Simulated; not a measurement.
All-electron atom: Fl in [Rn] 5f14 6d10 7s2 7p2 (a chosen configuration; the ground configuration is not known).

Method: Dirac Kohn-Sham, BLYP, spin-unpolarised, spherical densities, point nucleus; open shells are shared between the two j in proportion to 2j + 1; computed with a radial shooting solver on a logarithmic mesh with Libxc functionals.

Energy parts (hartree):
| part | energy |
|---|---|
| total | -49963.4736 |
| kinetic | 75275.4791 |
| electron-nucleus | -142134.0339 |
| Hartree | 17631.0975 |
| exchange-correlation | -736.0162 |

Orbitals (lengths in bohr, moments of r in powers of bohr; <r^-3> diverges for s and p1/2; r(90%) holds 90 % of the orbital's charge):
| orbital | occ. | eigenvalue (hartree) | <r^4> | <r^-3> | <1/r> | r(90%) | small-component weight |
|---|---|---|---|---|---|---|---|
| 1s1/2 | 2 | -7459.783 | 5.371e-08 | - | 203.5 | 0.0180 | 2.20e-01 |
| 2s1/2 | 2 | -1530.356 | 6.358e-06 | - | 54.78 | 0.0626 | 5.45e-02 |
| 2p1/2 | 2 | -1481.707 | 3.331e-06 | - | 54.24 | 0.0527 | 5.46e-02 |
| 2p3/2 | 4 | -1036.669 | 0.00001082 | 79410 | 29.37 | 0.0713 | 4.03e-02 |
| 3s1/2 | 2 | -411.3342 | 0.0002323 | - | 18.86 | 0.153 | 1.91e-02 |
| 3p1/2 | 2 | -390.1230 | 0.0001888 | - | 18.62 | 0.146 | 1.90e-02 |
| 3p3/2 | 4 | -282.0623 | 0.0004406 | 21780 | 12.00 | 0.180 | 1.48e-02 |
| 3d3/2 | 4 | -253.1666 | 0.0002638 | 3951 | 11.90 | 0.159 | 1.47e-02 |
| 3d5/2 | 6 | -235.3246 | 0.0003248 | 2584 | 10.98 | 0.167 | 1.38e-02 |
| 4s1/2 | 2 | -118.5297 | 0.004369 | - | 7.928 | 0.317 | 7.46e-03 |
| 4p1/2 | 2 | -108.6022 | 0.004239 | - | 7.763 | 0.315 | 7.34e-03 |
| 4p3/2 | 4 | -77.63210 | 0.008751 | 6440 | 5.521 | 0.377 | 5.71e-03 |
| 4d3/2 | 4 | -63.52440 | 0.008227 | 1147 | 5.353 | 0.373 | 5.47e-03 |
| 4d5/2 | 6 | -58.67645 | 0.009741 | 721.9 | 5.025 | 0.389 | 5.15e-03 |
| 4f5/2 | 6 | -40.18594 | 0.007852 | 197.6 | 4.815 | 0.370 | 4.79e-03 |
| 4f7/2 | 8 | -38.75142 | 0.008491 | 178.2 | 4.693 | 0.377 | 4.66e-03 |
| 5s1/2 | 2 | -31.34037 | 0.06256 | - | 3.642 | 0.613 | 2.86e-03 |
| 5p1/2 | 2 | -26.97120 | 0.06863 | - | 3.508 | 0.628 | 2.73e-03 |
| 5p3/2 | 4 | -17.98720 | 0.1400 | 1861 | 2.642 | 0.750 | 2.06e-03 |
| 5d3/2 | 4 | -12.01267 | 0.1821 | 301.4 | 2.441 | 0.804 | 1.82e-03 |
| 5d5/2 | 6 | -10.77092 | 0.2174 | 185.5 | 2.305 | 0.840 | 1.69e-03 |
| 5f5/2 | 6 | -3.68662 | 0.4364 | 38.52 | 1.948 | 1.00 | 1.26e-03 |
| 5f7/2 | 8 | -3.41614 | 0.4812 | 34.14 | 1.897 | 1.02 | 1.21e-03 |
| 6s1/2 | 2 | -5.98074 | 1.041 | - | 1.626 | 1.24 | 8.76e-04 |
| 6p1/2 | 2 | -4.39411 | 1.381 | - | 1.503 | 1.33 | 7.71e-04 |
| 6p3/2 | 4 | -2.44295 | 3.372 | 376.9 | 1.132 | 1.66 | 5.09e-04 |
| 6d3/2 | 4 | -0.70515 | 10.74 | 40.18 | 0.8750 | 2.21 | 3.10e-04 |
| 6d5/2 | 6 | -0.54699 | 15.05 | 22.85 | 0.8078 | 2.41 | 2.67e-04 |
| 7s1/2 | 2 | -0.56562 | 42.77 | - | 0.6011 | 3.14 | 1.46e-04 |
| 7p1/2 | 0.666667 | -0.24039 | 122.1 | - | 0.4749 | 4.08 | 8.86e-05 |
| 7p3/2 | 1.33333 | -0.09114 | 655.1 | 21.73 | 0.3132 | 6.22 | 3.61e-05 |

The highest occupied level is 7p3/2 at -2.480 eV. Summed over all electrons, <r^2> = 95.24 bohr^2, which gives a Langevin (diamagnetic) susceptibility term of -75.4 x 10^-6 cm^3/mol. The density falls to 0.001 e/bohr^3 at r = 4.81 bohr.

The calculation behind this took 5.8 s of wall time on one thread (processor not recorded).
